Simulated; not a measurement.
`F[SiH2][SiH](F)Br` → `F[SiH2]F` + `[SiH]Br` at 600 K and 1 bar (silylene formation by 1,1-elimination).

Gas-phase electronic energies from the program, PBE0-D4/def2-TZVP geometries. CCSD(T)/CBS adds triple-zeta CCSD(T) − MP2 to the extrapolated MP2 energy (def2 sets, frozen cores). This one scheme is used for every species. For Br outer-core shells are correlated without core-valence functions, which leaves a few kJ/mol of doubt a bond. Scalar relativity is left out up to krypton. One conformer a species, not always the lowest.

```csv
species,CCSD(T)/CBS energy (Eh),H − E (kJ/mol),S (J/(mol·K))
`F[SiH2][SiH](F)Br`,-3353.03256,148.2,466.9
`F[SiH2]F`,-489.99391,92.8,309.1
`[SiH]Br`,-2862.97869,44.0,294.9
```

H − E and S are ideal-gas, rigid-rotor, harmonic terms from PBE0-D4/def2-TZVP, for one conformer and one mirror image of each species. 1 Eh = 2625.50 kJ/mol, R = 8.31446 J/(mol·K).

Q: By hand: ΔE, ΔH, ΔS and ΔG.

A: ΔE = (-489.99391) + (-2862.97869) − (-3353.03256) = 0.05996 Eh = 157.4 kJ/mol. Δ(H − E) = 92.8 + 44.0 − 148.2 = -11.4, so ΔH = 146.0 kJ/mol. ΔS = 309.1 + 294.9 − 466.9 = 137.1 J/(mol·K). ΔG = 146.0 − 600 × (137.1)/1000 = 63.7 kJ/mol.

Q: By hand: the equilibrium constant, and the temperature at which ΔG would vanish if ΔH and ΔS stayed fixed.

A: log₁₀ K = −ΔG/(RT ln 10) = -5.5. ΔG = 0 at ΔH/ΔS = 1065 K.

The number of gas molecules changes by +1, which sets the sign of ΔS. A doubt of 5 kJ/mol in ΔE shifts log₁₀ K by 0.4 here. Other conformers and mirror images would add mixing entropy, several J/(mol·K) or more a flexible species. Modes under 60 cm⁻¹, often nearly free rotors, make the harmonic entropy too high. These are equilibria of isolated gas molecules and say nothing of rates. Largest T1 diagnostic: 0.012 (customary marks: 0.02 for closed shells, 0.045 for open ones).

Wall-clock times of runs on species here (3 to 8 atoms): PBE0-D4/def2-TZVP relaxation (3 runs), 2.6 to 9.5 s each; PBE0-D4/def2-TZVP vibrational analysis (3 runs), 4.1 to 50 s each. They ran on 2 to 4 threads of AMD EPYC 9R45 or Arm Neoverse V2 (where recorded). Some hosts were shared, so the times are rough. The program was a development build.
